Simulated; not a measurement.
CH4BNO (`BN=CO`). The species carries charge 0 and has multiplicity 1. The geometry is a stationary point of PBE0-D4/def2-TZVP. It is one conformer, not always the lowest.

```xyz
8

B     0.849   -0.204   -1.278
N     0.253   -0.125   -0.057
C    -0.259   -0.073    1.069
O    -1.437    0.504    1.364
H     0.612   -1.142   -1.985
H     1.591    0.672   -1.624
H     0.196   -0.498    1.964
H    -1.806    0.866    0.547
```

(1) What is the dipole moment at B3LYP/def2-TZVPP? (An estimate is asked.)

(2) And with PBE, r2SCAN, ωB97M-V? (Estimate.)

(3) Give the Mulliken charges with B3LYP, r2SCAN, PBE in def2-TZVPP. (Estimate.)

Results:

(1) The calculation gave: 1.28 D, with components (-0.91, 0.32, 0.85) D in this frame, pointing from negative to positive charge.

(2) The program gave: PBE 1.41 D, r2SCAN 1.37 D, ωB97M-V 1.34 D.

(3) The calculation gave: 
```tsv
atom	B3LYP	r2SCAN	PBE
B1	-0.18	-0.11	-0.18
N2	-0.05	-0.09	0.01
C3	0.14	0.21	0.08
O4	-0.26	-0.28	-0.22
H5	0.01	-0.02	0.00
H6	0.01	-0.02	0.00
H7	0.13	0.09	0.11
H8	0.20	0.22	0.20
```

B3LYP here is the variant with VWN-RPA as its local correlation; programs differ in this.

Wall times of runs on this molecule (8 atoms): PBE0-D4/def2-TZVPP single point, 3.5 s; B97M-V/def2-TZVPP single point, 11 s; wB97M-V/def2-TZVPP single point, 14 s; PBE0-D4/def2-TZVP relaxation, 36 s; PBE0-D4/def2-TZVP vibrational analysis, 2 min. They ran on 2 threads of Arm Neoverse N1. The hosts were shared, and the program was a development build.
